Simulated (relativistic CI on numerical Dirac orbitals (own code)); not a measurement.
Cn43+: computed level list

These numbers are calculated, not measured: Dirac-Coulomb-Breit CI, KLI orbitals optimised for each configuration, QED by a radiative potential, unscaled Slater integrals (own radial code, finite nucleus).

Configurations in the expansion (outside the closed core [Kr] 4d10 4f14): 5s2 5p6 5d, 5s2 5p6 5f, 5s2 5p5 5d2, 5s2 5p6 5g, 5s2 5p5 5d 5f, 5s2 5p6 6s, 5s 5p6 5d2, 5s2 5p5 5d 5g, 5s2 5p6 6p, 5s 5p6 5d 5f, 5s2 5p6 6d, 5s2 5p5 5d 6s, 5p6 5d3, 5p5 5d4, 5p5 5d3 5f. Double excitations out of closed p, d and f shells are left out; levels of such configurations are missing from the list, as are those of other unlisted configurations, and high levels can miss mixing partners. These lack a partner that the ground configuration has and come out too high: 5s2 5p5 5d 5g, 5s2 5p5 5d 6s.

The lowest level is 5s2 5p6 5d 2D_3/2, with 100 % of that term; Hund's rules for 5s2 5p6 5d give 2D with J = 3/2, in agreement.

| No. | Configuration | Term | J | E (Ry) | % | Lifetime (s) | jj configuration (%) |
| --- | --- | --- | --- | --- | --- | --- | --- |
| 1 | 5s2 5p6 5d | 2D | 3/2 | 0.0000 | 100 |  | 5d3/2 (100) |
| 2 | 5s2 5p6 5d | 2D | 5/2 | 3.0798 | 100 | 2.42e-06 | 5d5/2 (100) |
| 3 | 5p5 5d2(3F) | 4D° | 3/2 | 12.0232 | 37 | 1.63e-10 | 5p3/2^3 5d3/2^2 (99) |
| 4 | 5p5 5d2(3F) | 4D° | 1/2 | 12.1416 | 80 | 3.37e-11 | 5p3/2^3 5d3/2^2 (95) |
| 5 | 5p5 5d2(3F) | 4F° | 5/2 | 12.2768 | 33 | 5.23e-11 | 5p3/2^3 5d3/2^2 (98) |
| 6 | 5p5 5d2(3F) | 2G° | 7/2 | 12.3588 | 34 | 1.20e-08 | 5p3/2^3 5d3/2^2 (100) |
| 7 | 5p5 5d2(1S) | 2P° | 3/2 | 12.8915 | 34 | 2.03e-10 | 5p3/2^3 5d3/2^2 (98) |
| 8 | 5p5 5d2(3F) | 4D° | 5/2 | 14.9062 | 47 | 1.06e-09 | 5p3/2^3 5d3/2 5d5/2 (99) |
| 9 | 5p5 5d2(3F) | 4G° | 9/2 | 15.1157 | 69 | 2.01e-06 | 5p3/2^3 5d3/2 5d5/2 (100) |
| 10 | 5p5 5d2(3F) | 4F° | 7/2 | 15.1714 | 41 | 5.27e-11 | 5p3/2^3 5d3/2 5d5/2 (98) |
| 11 | 5p5 5d2(3F) | 4D° | 3/2 | 15.3101 | 46 | 3.18e-11 | 5p3/2^3 5d3/2 5d5/2 (98) |
| 12 | 5p5 5d2(3P) | 4P° | 5/2 | 15.3287 | 36 | 5.81e-11 | 5p3/2^3 5d3/2 5d5/2 (99) |
| 13 | 5p5 5d2(1G) | 2H° | 11/2 | 15.4036 | 73 | 7.35e-04 | 5p3/2^3 5d3/2 5d5/2 (99) |
| 14 | 5p5 5d2(3F) | 2G° | 7/2 | 15.4526 | 45 | 1.89e-09 | 5p3/2^3 5d3/2 5d5/2 (100) |
| 15 | 5p5 5d2(3P) | 2S° | 1/2 | 15.5810 | 35 | 6.37e-08 | 5p3/2^3 5d3/2 5d5/2 (100) |
| 16 | 5p5 5d2(1G) | 2F° | 7/2 | 15.7515 | 32 | 1.85e-10 | 5p3/2^3 5d3/2 5d5/2 (99) |
| 17 | 5p5 5d2(3P) | 4D° | 5/2 | 15.7794 | 45 | 1.46e-10 | 5p3/2^3 5d3/2 5d5/2 (99) |
| 18 | 5p5 5d2(3P) | 4S° | 3/2 | 15.8630 | 37 | 1.41e-10 | 5p3/2^3 5d3/2 5d5/2 (99) |
| 19 | 5p5 5d2(1G) | 2G° | 9/2 | 15.9256 | 65 | 3.11e-05 | 5p3/2^3 5d3/2 5d5/2 (99) |
| 20 | 5p5 5d2(1G) | 2F° | 5/2 | 16.4792 | 68 | 1.10e-12 | 5p3/2^3 5d3/2 5d5/2 (78) |
| 21 | 5p5 5d2(3F) | 2D° | 3/2 | 16.8450 | 46 | 4.55e-13 | 5p3/2^3 5d3/2 5d5/2 (98) |
| 22 | 5p5 5d2(3P) | 2P° | 1/2 | 17.2161 | 75 | 3.94e-13 | 5p3/2^3 5d3/2 5d5/2 (94) |
| 23 | 5p5 5d2(3F) | 4G° | 11/2 | 18.1773 | 73 | 1.39e-06 | 5p3/2^3 5d5/2^2 (99) |
| 24 | 5p5 5d2(1D) | 2F° | 7/2 | 18.3427 | 42 | 3.08e-11 | 5p3/2^3 5d5/2^2 (83) |
| 25 | 5p5 5d2(1D) | 2D° | 5/2 | 18.3562 | 53 | 1.63e-09 | 5p3/2^3 5d5/2^2 (100) |
| 26 | 5p5 5d2(3F) | 4F° | 9/2 | 18.4940 | 50 | 1.16e-06 | 5p3/2^3 5d5/2^2 (99) |
| 27 | 5p5 5d2(1D) | 2P° | 1/2 | 18.7514 | 59 | 3.57e-11 | 5p3/2^3 5d5/2^2 (99) |
| 28 | 5p5 5d2(1D) | 2F° | 7/2 | 19.0528 | 40 | 4.90e-11 | 5p3/2^3 5d5/2^2 (81) |
| 29 | 5p5 5d2(1S) | 2P° | 3/2 | 19.3718 | 57 | 8.42e-08 | 5p3/2^3 5d5/2^2 (100) |
| 30 | 5s2 5p6 5f | 2F° | 5/2 | 19.4446 | 73 | 2.43e-13 | 5f5/2 (73) |
| 31 | 5p5 5d2(3P) | 2P° | 3/2 | 20.1276 | 55 | 4.43e-13 | 5p3/2^3 5d5/2^2 (96) |
| 32 | 5p5 5d2(3F) | 2D° | 5/2 | 20.3557 | 51 | 3.11e-13 | 5p3/2^3 5d5/2^2 (90) |
| 33 | 5s2 5p6 5f | 2F° | 7/2 | 20.4074 | 63 | 3.85e-13 | 5f7/2 (63) |
| 34 | 5s2 5p6 6s | 2S | 1/2 | 25.4248 | 100 | 8.05e-10 | 6s (100) |
| 35 | 5s2 5p6 6p | 2P° | 1/2 | 29.5545 | 99 | 2.65e-13 | 6p1/2 (99) |
| 36 | 5s2 5p5 5d 5f | 4G | 5/2 | 30.1057 | 87 | 1.03e-11 | 5p3/2^3 5d3/2 5f5/2 (99) |
| 37 | 5s2 5p5 5d 5f | 4G | 7/2 | 30.6000 | 44 | 6.57e-12 | 5p3/2^3 5d3/2 5f5/2 (92) |
| 38 | 5s2 5p5 5d 5f | 2I | 11/2 | 30.6338 | 46 | 1.46e-11 | 5p3/2^3 5d3/2 5f5/2 (100) |
| 39 | 5s2 5p5 5d 5f | 4F | 3/2 | 30.8259 | 33 | 8.13e-13 | 5p3/2^3 5d3/2 5f5/2 (98) |
| 40 | 5s2 5p5 5d 5f | 4H | 9/2 | 30.8353 | 33 | 1.60e-11 | 5p3/2^3 5d3/2 5f5/2 (99) |
| 41 | 5s2 5p5 5d 5f | 4D | 1/2 | 30.8594 | 66 | 7.51e-13 | 5p3/2^3 5d3/2 5f5/2 (97) |
| 42 | 5s2 5p5 5d 5f | 2D | 5/2 | 30.9098 | 30 | 8.59e-13 | 5p3/2^3 5d3/2 5f5/2 (94) |
| 43 | 5s2 5p5 5d 5f | 2F | 7/2 | 31.0820 | 31 | 8.08e-13 | 5p3/2^3 5d3/2 5f5/2 (99) |
| 44 | 5p5 5d2(3F) | 4G° | 5/2 | 31.2455 | 48 | 3.87e-13 | 5p1/2 5p3/2^4 5d3/2^2 (99) |
| 45 | 5s2 5p5 5d 5f | 4F | 3/2 | 31.2541 | 70 | 4.00e-13 | 5p3/2^3 5d3/2 5f5/2 (88) |
| 46 | 5s2 5p5 5d 5f | 4F | 5/2 | 31.3458 | 39 | 3.88e-13 | 5p3/2^3 5d3/2 5f5/2 (86) |
| 47 | 5s2 5p5 5d 5f | 4F | 7/2 | 31.5738 | 25 | 7.36e-13 | 5p3/2^3 5d3/2 5f7/2 (84) |
| 48 | 5s2 5p5 5d 5f | 4P | 1/2 | 31.5760 | 51 | 6.36e-13 | 5p3/2^3 5d3/2 5f5/2 (87) |
| 49 | 5s2 5p5 5d 5f | 2H | 9/2 | 31.6393 | 28 | 3.84e-13 | 5p3/2^3 5d3/2 5f5/2 (74) |
| 50 | 5s2 5p5 5d 5f | 2G | 7/2 | 31.7222 | 37 | 3.53e-13 | 5p3/2^3 5d3/2 5f5/2 (81) |
| 51 | 5s2 5p5 5d 5f | 2H | 11/2 | 31.7846 | 39 | 9.49e-13 | 5p3/2^3 5d3/2 5f7/2 (96) |
| 52 | 5s2 5p5 5d 5f | 4F | 9/2 | 31.8413 | 30 | 6.52e-13 | 5p3/2^3 5d3/2 5f7/2 (71) |
| 53 | 5s2 5p5 5d 5f | 4I | 13/2 | 31.8633 | 57 | 1.90e-12 | 5p3/2^3 5d3/2 5f7/2 (89) |
| 54 | 5s2 5p5 5d 5f | 2D | 5/2 | 31.9224 | 31 | 5.07e-13 | 5p3/2^3 5d3/2 5f5/2 (80) |
| 55 | 5s2 5p5 5d 5f | 2P | 3/2 | 31.9233 | 26 | 4.92e-13 | 5p3/2^3 5d3/2 5f5/2 (87) |
| 56 | 5s2 5p5 5d 5f | 4D | 7/2 | 31.9870 | 36 | 7.91e-13 | 5p3/2^3 5d3/2 5f7/2 (92) |
| 57 | 5s2 5p5 5d 5f | 2F | 5/2 | 32.0373 | 42 | 6.31e-13 | 5p3/2^3 5d3/2 5f7/2 (70) |
| 58 | 5s2 5p5 5d 5f | 2H | 9/2 | 32.0433 | 38 | 1.34e-12 | 5p3/2^3 5d3/2 5f7/2 (92) |
| 59 | 5s2 5p5 5d 5f | 4G | 9/2 | 32.2295 | 33 | 9.21e-13 | 5p3/2^3 5d3/2 5f7/2 (93) |
| 60 | 5s2 5p5 5d 5f | 4H | 11/2 | 32.3350 | 42 | 1.72e-12 | 5p3/2^3 5d3/2 5f7/2 (89) |
| 61 | 5s2 5p5 5d 5f | 2P | 3/2 | 32.3360 | 29 | 7.70e-13 | 5p3/2^3 5d3/2 5f7/2 (96) |
| 62 | 5p5 5d2(1S) | 2P° | 1/2 | 32.3710 | 52 | 1.36e-13 | 5p1/2 5p3/2^4 5d3/2^2 (98) |
| 63 | 5s2 5p5 5d 5f | 4D | 7/2 | 32.3969 | 29 | 7.81e-13 | 5p3/2^3 5d3/2 5f7/2 (96) |
| 64 | 5s2 5p5 5d 5f | 2F | 5/2 | 32.4828 | 58 | 8.09e-13 | 5p3/2^3 5d3/2 5f7/2 (90) |
| 65 | 5s2 5p5 5d 5f | 2G | 7/2 | 32.5343 | 47 | 1.01e-12 | 5p3/2^3 5d3/2 5f7/2 (87) |
| 66 | 5s2 5p5 5d 5f | 4P | 5/2 | 32.5637 | 31 | 7.54e-13 | 5p3/2^3 5d3/2 5f7/2 (96) |
| 67 | 5p5 5d2(3F) | 2D° | 3/2 | 32.6189 | 52 | 7.16e-14 | 5p1/2 5p3/2^4 5d3/2^2 (99) |
| 68 | 5s2 5p5 5d 5f | 2D | 3/2 | 32.7586 | 52 | 7.46e-13 | 5p3/2^3 5d3/2 5f7/2 (78) |
| 69 | 5s2 5p5 5d 5f | 2P | 1/2 | 32.8618 | 54 | 7.95e-13 | 5p3/2^3 5d3/2 5f7/2 (86) |
| 70 | 5s2 5p5 5d 5f | 4F | 5/2 | 33.9236 | 30 | 5.46e-13 | 5p3/2^3 5d5/2 5f5/2 (95) |

Energies count from the lowest computed level; ° marks odd parity; lifetimes are radiative, by E1, M1, E2, M2, E3 decay to levels of this space only. Percentages are summed over parent terms; the parents shown are those of the largest component, closed shells are left out there. Filled j subshells are mostly left out of the jj labels.

The mean weight of the leading LS term, summed over parents, in these 70 levels is 50 %, and that of the leading jj configuration (from the same eigenvectors) 93 %, so jj coupling describes them better and the LS labels are nominal.

At this charge energies of transitions that change n are usually good to better than 1 %, and those within a shell (Δn = 0) to a few per cent.

LS names give the leading component of a level, which can be under half, so a name can repeat, a term be missing and a line seem to break the LS rules.

The calculation behind this took 3.1 s (wall time) on one thread of Intel Xeon Platinum 8259CL (Skylake/Cascade Lake). The host was shared, so the time is rough.
